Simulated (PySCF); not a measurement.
Work out the structure from these simulated measurements.

Formula: C5H16OSi3.

- Rotational structure: rotational constants A, B, C: 1.651, 0.610, 0.592 GHz [PBE0-D3(BJ)/def2-SVP]
- 13C NMR: chemical shifts (computed TMS as zero) by class: 3.8 (2 C), 2.3 (3 C) ppm [GIAO PBE0/pcSseg-1]
- Polarisability: 136.8 au [B3LYP/def2-SVPD]
- XPS: Si2p3/2 106.3, Si2p3/2 106.5, Si2p3/2 106.7, C1s 289.3 (×2), C1s 289.9 (×3), O1s 537.1, Si1s 1846.1, Si1s 1846.4, Si1s 1846.7 eV [ΔSCF SCAN, pcX-2 on the ionised atom, pcseg-1 elsewhere, spin-free X2C, 2p3/2 from a spin–orbit splitting computed afterwards within the 2p shell]
- Dipole: 0.54 D [B3LYP/def2-SVPD]
- 1H NMR: chemical shifts (computed TMS as zero) by class: 5.71 (1 H), 4.93 (1 H), 4.89 (1 H), 0.48 (2 H), 0.46 (2 H), 0.23 (9 H) ppm [GIAO PBE0/pcSseg-1]

The electronic properties come from PySCF, for the isolated species, density fitting. Levels stand in brackets. One conformer (not necessarily the lowest) at the PBE0-D3(BJ)/def2-SVP geometry, without solvent, vibrations or thermal averaging. NMR classes are plain means over equivalent atoms (diastereotopic ones count apart unless rotation or inversion swaps them), as if these changed places fast.

**Question.** Give a SMILES that accounts for the data.

**Answer.** Numbering: `[CH3:1][Si:2]([CH3:3])([CH3:4])[O:5][SiH:6]1[CH2:7][SiH2:8][CH2:9]1`. Its formula, C5H16OSi3, gives 1 degree of unsaturation: 1 ring and 0 π bonds in the structure found. 5 carbons fall into 2 classes; from least to most shielded: ring sp3 carbon bound to silicon [C7/C9] (3.8 ppm, 2 C), Si-methyl carbon [C1/C3/C4] (2.3 ppm, 3 C). Hydrogen classes from least to most shielded: 1 H on an oxygen-bound silicon, Si6 (5.71 ppm), 1 H on an SiH2 silicon, Si8 (4.93 ppm), 1 H on an SiH2 silicon, Si8 (4.89 ppm), 2 H on 2 like atoms (sp3 carbon bound to silicon), C7/C9 (0.48 ppm), 2 H on 2 like atoms (sp3 carbon bound to silicon), C7/C9 (0.46 ppm), 9 H on 3 Si-methyl carbons, C1/C3/C4 (0.23 ppm, a mean of values up to 0.6 ppm apart in this geometry). The core levels belong to: Si2p3/2 106.3 eV, SiH2 silicon [Si8]; Si2p3/2 106.5 eV, oxygen-bound silicon [Si2]; Si2p3/2 106.7 eV, oxygen-bound silicon [Si6]; C1s 289.3 eV, sp3 carbon bound to silicon [C7/C9]; C1s 289.9 eV, Si-methyl carbon [C1/C3/C4]; O1s 537.1 eV, siloxane oxygen [O5]; Si1s 1846.1 eV, SiH2 silicon [Si8]; Si1s 1846.4 eV, oxygen-bound silicon [Si2]; Si1s 1846.7 eV, oxygen-bound silicon [Si6]. One atom of each topological class was ionised and stands for its class. By its constants the optimised geometry is an asymmetric top. Structure: `O([Si](C)(C)C)[SiH]1C[SiH2]C1`. The assignments are read from this structure; whether some other isomer fits the data as well wasn't checked.

The values belong to the conformer `[CH3:1][Si:2]([CH3:3])([CH3:4])[O:5][SiH:6]1[CH2:7][SiH2:8][CH2:9]1`: C1–Si2–O5–Si6 58°, Si2–O5–Si6–C7 -49°.

Time and hardware: 4 timed runs behind this (inputs of 25 atoms) took 2 to 20 min of wall time each, on one thread of Arm Neoverse N1. For example: PBE0/pcSseg-1 NMR shielding, 2 min; PBE0-D3(BJ)/def2-SVP geometry optimisation, 12 min; TDDFT B3LYP/def2-SVPD, 20 min. The times give a sense of scale, and aren't a controlled comparison. The hosts were shared with other jobs, which can slow a run.
